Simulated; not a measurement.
Results of a calculation; reference values are marked as such.
All-electron atom: the hassium ion Hs+ in [Rn] 5f14 6d3 7s2 7p2 (not the ground configuration). Code: a radial shooting solver on a logarithmic mesh with Libxc functionals. Model: scalar-relativistic Kohn-Sham, r2SCAN, spin-polarised, spherical densities, finite nucleus; open shells are filled with parallel spins first (spin-orbit coupling, left out, can overturn this in heavy ions); meta-GGA in the generalised Kohn-Sham scheme; Fermi nuclear charge, rms radius 5.97 fm (estimated from 0.836 A^(1/3) + 0.57 fm).

Local quantities along the radius. ELF = 1/(1 + alpha^2) is the electron localisation function; alpha = (tau - tau_W)/tau_unif compares the Pauli kinetic energy density with that of the uniform gas (summed over spins). tau is taken from the large components.

r (bohr)     ELF    alpha
0.0008829  1.000  0.01683
0.001206   1.000  0.02150
0.001661   0.999  0.02911
0.002288   0.998  0.04215
0.00315    0.996  0.06660
0.004338   0.986   0.1176
0.005927   0.949   0.2316
0.008162   0.790   0.5161
0.01124    0.460    1.083
0.01548    0.339    1.398
0.02132    0.544   0.9156
0.02936    0.745   0.5851
0.0401     0.662   0.7150
0.05523    0.363    1.325
0.07606    0.519   0.9629
0.1047     0.691   0.6681
0.1442     0.373    1.297
0.1971     0.531   0.9389
0.2714     0.686   0.6771
0.3737     0.299    1.530
0.5146     0.592   0.8303
0.7087     0.569   0.8695
0.9682     0.473    1.056
1.333      0.493    1.015
1.836      0.321    1.453
2.529      0.473    1.056
3.482      0.629   0.7677
4.758      0.427    1.158
6.552      0.061    3.926
9.023      0.001    32.38

On this mesh the ELF has minima near r = 0.015, 0.055, 0.17, 0.37, 0.97, 1.8 bohr, which separate the shells, and maxima near 0.029 (0.74), 0.10 (0.69), 0.23 (0.69), 0.60 (0.64), 1.1 (0.50), 3.5 (0.63).

Cost: the run behind this took 0.31 s on one thread (processor not recorded).
